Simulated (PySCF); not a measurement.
Unrelated species, one level of theory. Method: TDDFT wB97X-D/def2-SVPD, vertical, gas phase, core orbitals frozen in the response in PySCF 2.14.0, density-fitted response routines. Geometries: GFN2-xTB; one conformer of each isolated species. Triplets are in the Tamm–Dancoff approximation.

Question: Rank by computed S1–T1 gap, lowest first.
A. `CCC(=O)N(C)C`
B. `NC(N)=S`
C. `C=CC[SiH2]O/C=C/F`
D. `ClC(Cl)C(=C)C=C`
E. `CCCNC(C)=O`
F. `Cc1cpc(C#N)o1`

Answer: B (0.28 eV), E (0.45 eV), A (0.60 eV), F (1.88 eV), C (2.00 eV), D (2.39 eV).

```csv
SMILES,S1−T1 (eV),S1 (eV),T1 (eV),S1 mainly,T1 mainly,f(S1)
NC(N)=S,0.28,4.19,3.91,H→L (98%),H-1→L (84%),0.000
CCCNC(C)=O,0.45,5.89,5.44,H-1→L+1 (52%),H-1→L+1 (48%),0.001
CCC(=O)N(C)C,0.60,5.91,5.32,H-1→L+1 (89%),H→L+1 (86%),0.000
Cc1cpc(C#N)o1,1.88,4.61,2.73,H→L (95%),H→L (94%),0.232
C=CC[SiH2]O/C=C/F,2.00,6.24,4.24,H→L (66%),H→L+2 (55%),0.003
C=CC(=C)C(Cl)Cl,2.39,5.72,3.33,H→L (96%),H→L (91%),0.424
```

H and L stand for HOMO and LUMO. For `NC(N)=S`, `CCC(=O)N(C)C` and `C=CC[SiH2]O/C=C/F` the leading configurations of S1 and T1 differ. Singlets come from full response and triplets from the Tamm–Dancoff approximation.

Timing: 6 timed runs behind this (TDDFT wB97X-D/def2-SVPD; inputs of 8 to 18 atoms) needed 7.3 to 73 s of wall time each (median 39 s), on one thread of Arm Neoverse V1 or Intel Xeon Platinum 8488C (where recorded). Some hosts were shared with other jobs, which can slow a run.
